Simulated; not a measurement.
Computed with an electronic-structure code on PBE0-D4/def2-TZVP structures; ΔE is electronic, products minus reactants. CCSD(T)/CBS is the MP2 limit (def2-TZVPP, def2-QZVPP) plus CCSD(T) − MP2 in def2-TZVPP, frozen cores. This one scheme is used for every species. Functionals use def2-TZVPP. For Ge outer-core shells are correlated without core-valence functions, which leaves a few kJ/mol of doubt a bond. Scalar relativity is left out up to krypton. Each species was taken in one conformer, which may not be the lowest.

`O=C(S)[NH][GeH3]` + NH₃ → `NC(=O)S` + `[NH2][GeH3]`  (substitution at a C–N bond)

Task: Is it downhill or uphill in electronic energy at CCSD(T)/CBS, and by how much? (Estimate.)

Result: The calculation gave: Uphill: ΔE = +32.5 kJ/mol.

Task: What do these levels give: revPBE-D4, r2SCANh-D4, r2SCAN0-D4, PBE, r2SCANh, BHLYP, CAM-B3LYP, LC-ωPBE, HF/def2-SVP, SCS-MP2/def2-TZVPP, CCSD(T)/def2-TZVPP, CCSD/CBS(def2)? (Estimate.)

Result: the program gave: revPBE-D4 28.7, r2SCANh-D4 28.5, r2SCAN0-D4 28.4, PBE 23.2, r2SCANh 27.2, BHLYP 24.1, CAM-B3LYP 24.1, LC-ωPBE 24.7, HF/def2-SVP 29.1, SCS-MP2/def2-TZVPP 32.8, CCSD(T)/def2-TZVPP 33.3, CCSD/CBS(def2) 30.4 kJ/mol.

Largest T1 diagnostic among the species: 0.015.

At CCSD(T), def2-SVP lies +3.3 kJ/mol from the extrapolated value and def2-TZVPP +0.8 kJ/mol. The D4 term adds +6.3 kJ/mol with B3LYP and +3.7 kJ/mol with PBE0; it sums over pairs of atoms, weighted by their polarisabilities, and B3LYP, whose exchange is more repulsive, gets the larger term.

B3LYP here is the variant with VWN-RPA as its local correlation; programs differ in this.

Wall times of runs on species here (4 to 10 atoms): revPBE-D4/def2-TZVPP single point (4 runs), 0.56 to 3.8 s each on 2 to 4 threads; LC-wPBE/def2-TZVPP single point (3 runs), 0.75 to 4 s each on 2 to 4 threads; CCSD(T)/def2-QZVPP single point, 10 s on 2 threads; PBE0-D4/def2-TZVP vibrational analysis (4 runs), 7.5 s to 3.6 min each on 2 to 4 threads. They ran on AMD EPYC 7R13 or Arm Neoverse V2 (where recorded). Some hosts were shared, and the program was a development build.
